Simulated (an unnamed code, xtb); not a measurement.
C4H6AlCl: where a starting geometry ends

The starting geometry of this gas-phase singlet was built from a drawn formula by distance geometry and a force field; its bonds are those of `C#C[C@@H](Cl)[AlH][CH3]`.

```xyz
12

C    -0.2340   -1.8593   -0.3725
C    -0.4677   -0.7186   -0.1127
C    -0.7271    0.6751    0.1930
C     1.1546    0.6370    3.0861
Al    0.7578    1.4358    1.3189
Cl   -2.2788    0.8175    1.0955
H    -0.0164   -2.9053   -0.5978
H    -0.8094    1.2607   -0.7486
H     1.6052    2.6691    0.7680
H     1.0035    1.3732    3.8418
H     0.4046   -0.2384    3.2496
H     2.2102    0.2363    3.0729
```

**Question.** Predict what becomes of its bonds when it is optimised with r2SCAN-D4/def2-SVP.

**Answer.** A new bond forms, giving a structure with Cl6 bridging Al5 and C3, given below by its coordinates. Distances that change by over a tenth: C3–Cl6 (1.80 → 2.00 Å). Contacts that close: Al5–Cl6 (3.11 → 2.42 Å).

The energy falls by 0.49 eV over 15 steps:

| step | E − E(last) (eV) |
| --- | --- |
| 1 | 0.491 |
| 3 | 0.220 |
| 4 | 0.185 |
| 6 | 0.068 |
| 7 | 0.038 |
| 9 | 0.004 |
| 10 | 0.001 |
| 12 | 0.000 |
| 13 | 0.000 |
| 15 | 0.000 |

Final geometry (Å):

```yaml
atoms:
  - { symbol: C, position_ang: [-0.3748, -2.0109, -0.2171] }
  - { symbol: C, position_ang: [-0.4088, -0.7926, -0.1489] }
  - { symbol: C, position_ang: [-0.3502, 0.6165, -0.0570] }
  - { symbol: C, position_ang: [1.1573, 0.5435, 2.9663] }
  - { symbol: Al, position_ang: [0.5362, 1.5940, 1.4498] }
  - { symbol: Cl, position_ang: [-1.8361, 1.2949, 1.1028] }
  - { symbol: H, position_ang: [-0.3535, -3.0827, -0.2873] }
  - { symbol: H, position_ang: [-0.5597, 1.1430, -0.9992] }
  - { symbol: H, position_ang: [0.9064, 3.1043, 1.1390] }
  - { symbol: H, position_ang: [0.9602, 1.0440, 3.9295] }
  - { symbol: H, position_ang: [0.6773, -0.4485, 2.9994] }
  - { symbol: H, position_ang: [2.2481, 0.3776, 2.9170] }
```

From the same start GFN2-xTB reaches the same bonding as this run.

The end wasn't checked by frequencies. Run with the unnamed code, 25 s on 2 threads of Intel(R) Xeon(R) 6975P-C (Granite Rapids), on a shared host.
